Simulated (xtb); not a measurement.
xtb input (GFN2-xTB):

```bash
xtb mol.xyz --gfn 2 --sp --chrg 0 --uhf 2
```
mol.xyz:
```
12

C     -2.40572217     0.19589053    -0.10945038
C     -0.98179752     0.36282453     0.41768322
C      0.04623637    -0.30218221    -0.48837562
S      1.76781554    -0.20198827     0.11709108
H     -2.67828148    -0.85968184    -0.18057449
H     -3.12744383     0.68218435     0.54880034
H     -2.51422136     0.63418117    -1.10428319
H     -0.74342541     1.42639086     0.50893567
H     -0.89720017    -0.05886426     1.42168843
H     -0.00028286     0.10515515    -1.49922205
H     -0.14885085    -1.37378329    -0.56566815
H      1.87235736     1.13703297     0.07772288
```

Output:

```
           -------------------------------------------------
          |                Calculation Setup                |
           -------------------------------------------------

           -------------------------------------------------
          |                 G F N 2 - x T B                 |
           -------------------------------------------------

        Reference                      10.1021/acs.jctc.8b01176
      * Hamiltonian:
        H0-scaling (s, p, d)           1.850000    2.230000    2.230000
        zeta-weighting                 0.500000
      * Dispersion:
        s8                             2.700000
        a1                             0.520000
        a2                             5.000000
        s9                             5.000000
      * Repulsion:
        kExp                           1.500000    1.000000
        rExp                           1.000000
      * Coulomb:
        alpha                          2.000000
        third order                    shell-resolved
        anisotropic                    true
        a3                             3.000000
        a5                             4.000000
        cn-shift                       1.200000
        cn-exp                         4.000000
        max-rad                        5.000000

          ...................................................
          :                      SETUP                      :
          :.................................................:
          :  # basis functions                  30          :
          :  # atomic orbitals                  29          :
          :  # shells                           17          :
          :  # electrons                        26          :
          :  max. iterations                   250          :
          :  Hamiltonian                  GFN2-xTB          :
          :  restarted?                      false          :
          :  GBSA solvation                  false          :
          :  PC potential                    false          :
          :  electronic temp.          300.0000000     K    :
          :  accuracy                    1.0000000          :
          :  -> integral cutoff          0.2500000E+02      :
          :  -> integral neglect         0.1000000E-07      :
          :  -> SCF convergence          0.1000000E-05 Eh   :
          :  -> wf. convergence          0.1000000E-03 e    :
          :  Broyden damping             0.4000000          :
          :  net charge                          0          :
          :  unpaired electrons                  2          :
          ...................................................

 iter      E             dE          RMSdq      gap      omega  full diag
   1    -13.6827572 -0.136828E+02  0.540E+00    1.67       0.0  T
   2    -13.7076300 -0.248728E-01  0.271E+00    1.56       1.0  T
   3    -13.7078437 -0.213689E-03  0.903E-01    1.35       1.0  T
   4    -13.7097774 -0.193372E-02  0.512E-01    1.42       1.0  T
   5    -13.7102897 -0.512337E-03  0.140E-01    1.40       1.0  T
   6    -13.7103099 -0.201683E-04  0.598E-02    1.41       1.0  T
   7    -13.7103114 -0.154308E-05  0.194E-02    1.42       1.5  T
   8    -13.7103124 -0.985815E-06  0.639E-03    1.42       4.5  T
   9    -13.7103124 -0.121608E-07  0.164E-03    1.42      17.6  T
  10    -13.7103124 -0.127347E-09  0.931E-04    1.42      31.0  T
  11    -13.7103124 -0.153841E-08  0.191E-04    1.42     151.0  T

   *** convergence criteria satisfied after 11 iterations ***

         #    Occupation            Energy/Eh            Energy/eV
      -------------------------------------------------------------
         1        2.0000           -0.7256321             -19.7455
       ...           ...                  ...                  ...
         8        2.0000           -0.4922995             -13.3962
         9        2.0000           -0.4666442             -12.6980
        10        2.0000           -0.4546895             -12.3727
        11        2.0000           -0.4490790             -12.2201
        12        2.0000           -0.4396171             -11.9626
        13        1.0000           -0.4095817             -11.1453
        14        1.0000           -0.1974535              -5.3730 (HOMO)
        15                         -0.1454180              -3.9570 (LUMO)
        16                         -0.0328661              -0.8943
        17                         -0.0232979              -0.6340
        18                          0.0008249               0.0224
        19                          0.0959930               2.6121
       ...                                ...                  ...
        29                          0.5046092              13.7311
      -------------------------------------------------------------
                  HL-Gap            0.0520355 Eh            1.4160 eV
             Fermi-level           -0.2980176 Eh           -8.1095 eV

 transition dipole moment (au) for excitation:          13          14
     X       Y       Z
  -0.0465   0.0266  -0.0948  total (au/Debye):    0.109   0.277
 dE (eV)             :    5.772
 oscillator strength :  0.23700E-02

 SCC (total)                   0 d,  0 h,  0 min,  0.007 sec
 SCC setup                      ...        0 min,  0.000 sec (  1.419%)
 Dispersion                     ...        0 min,  0.000 sec (  1.018%)
 classical contributions        ...        0 min,  0.000 sec (  0.315%)
 integral evaluation            ...        0 min,  0.001 sec ( 11.775%)
 iterations                     ...        0 min,  0.003 sec ( 45.670%)
 molecular gradient             ...        0 min,  0.002 sec ( 25.704%)
 printout                       ...        0 min,  0.001 sec ( 13.926%)

         :::::::::::::::::::::::::::::::::::::::::::::::::::::
         ::                     SUMMARY                     ::
         :::::::::::::::::::::::::::::::::::::::::::::::::::::
         :: total energy             -13.551046080222 Eh    ::
         :: gradient norm              0.111471766517 Eh/a0 ::
         :: HOMO-LUMO gap              1.415958022560 eV    ::
         ::.................................................::
         :: SCC energy               -13.710309488186 Eh    ::
         :: -> isotropic ES            0.002362911436 Eh    ::
         :: -> anisotropic ES          0.000114466284 Eh    ::
         :: -> anisotropic XC          0.010669509570 Eh    ::
         :: -> dispersion             -0.006031668674 Eh    ::
         :: repulsion energy           0.159263407963 Eh    ::
         :: add. restraining           0.000000000000 Eh    ::
         :: total charge               0.000000000006 e     ::
         :::::::::::::::::::::::::::::::::::::::::::::::::::::

           -------------------------------------------------
          |                Property Printout                |
           -------------------------------------------------

    * Orbital Energies and Occupations

         #    Occupation            Energy/Eh            Energy/eV
      -------------------------------------------------------------
         1        2.0000           -0.7256321             -19.7455
         2        2.0000           -0.6317722             -17.1914
         3        2.0000           -0.5971792             -16.2501
         4        2.0000           -0.5716974             -15.5567
         5        2.0000           -0.5280880             -14.3700
         6        2.0000           -0.5071817             -13.8011
         7        2.0000           -0.4953096             -13.4781
         8        2.0000           -0.4922995             -13.3962
         9        2.0000           -0.4666442             -12.6980
        10        2.0000           -0.4546895             -12.3727
        11        2.0000           -0.4490790             -12.2201
        12        2.0000           -0.4396171             -11.9626
        13        1.0000           -0.4095817             -11.1453
        14        1.0000           -0.1974535              -5.3730 (HOMO)
        15                         -0.1454180              -3.9570 (LUMO)
        16                         -0.0328661              -0.8943
        17                         -0.0232979              -0.6340
        18                          0.0008249               0.0224
        19                          0.0959930               2.6121
        20                          0.1198974               3.2626
        21                          0.1308891               3.5617
        22                          0.1454860               3.9589
        23                          0.1668678               4.5407
        24                          0.2068987               5.6300
        25                          0.2134870               5.8093
       ...                                ...                  ...
        29                          0.5046092              13.7311
      -------------------------------------------------------------
                  HL-Gap            0.0520355 Eh            1.4160 eV
             Fermi-level           -0.2980176 Eh           -8.1095 eV

     #   Z          covCN         q      C6AA      α(0)
     1   6 C        3.750    -0.099    22.450     6.757
     2   6 C        3.817    -0.036    21.204     6.554
     3   6 C        3.795    -0.063    21.718     6.636
     4  16 S        1.909    -0.163   147.921    20.470
     5   1 H        0.924     0.036     2.498     2.471
     6   1 H        0.924     0.039     2.468     2.457
     7   1 H        0.924     0.034     2.528     2.486
     8   1 H        0.924     0.026     2.645     2.543
     9   1 H        0.924     0.036     2.502     2.473
    10   1 H        0.925     0.044     2.397     2.421
    11   1 H        0.925     0.029     2.598     2.521
    12   1 H        0.922     0.116     1.645     2.006

 Mol. C6AA /au·bohr⁶  :       1479.526649
 Mol. C8AA /au·bohr⁸  :      41200.572615
 Mol. α(0) /au        :         59.795627

Wiberg/Mayer (AO) data.
largest (>0.10) Wiberg bond orders for each atom

 ---------------------------------------------------------------------------
     #   Z sym  total        # sym  WBO       # sym  WBO       # sym  WBO
 ---------------------------------------------------------------------------
     1   6 C    3.996 --     2 C    1.010     5 H    0.987     7 H    0.987
                             6 H    0.977
     2   6 C    3.993 --     1 C    1.010     8 H    0.976     9 H    0.972
                             3 C    0.966
     3   6 C    3.905 --    11 H    0.980     4 S    0.973     2 C    0.966
                            10 H    0.921
     4  16 S    2.074 --     3 C    0.973    12 H    0.920
     5   1 H    0.999 --     1 C    0.987
     6   1 H    0.998 --     1 C    0.977
     7   1 H    0.999 --     1 C    0.987
     8   1 H    0.999 --     2 C    0.976
     9   1 H    0.999 --     2 C    0.972
    10   1 H    0.995 --     3 C    0.921
    11   1 H    0.999 --     3 C    0.980
    12   1 H    0.982 --     4 S    0.920
 ---------------------------------------------------------------------------

Topologies differ in total number of bonds
Writing topology from bond orders to xtbtopo.mol

molecular dipole:
                 x           y           z       tot (Debye)
 q only:       -0.302       0.317      -0.046
   full:       -1.004       0.559      -0.291       3.013
molecular quadrupole (traceless):
                xx          xy          yy          xz          yz          zz
 q only:       -0.237       1.570       0.328      -0.181       0.157      -0.091
  q+dip:       -5.397       3.521       2.986      -1.478       0.140       2.411
   full:       -5.103       3.277       2.414      -1.712       0.266       2.689

           -------------------------------------------------
          | TOTAL ENERGY              -13.551046080222 Eh   |
Note: The following floating-point exceptions are signalling: IEEE_UNDERFLOW_FLAG IEEE_DENORMAL
normal termination of xtb
          | GRADIENT NORM               0.111471766517 Eh/α |
          | HOMO-LUMO GAP               1.415958022560 eV   |
           -------------------------------------------------

------------------------------------------------------------------------
------------------------------------------------------------------------
 total:
 SCF:
```
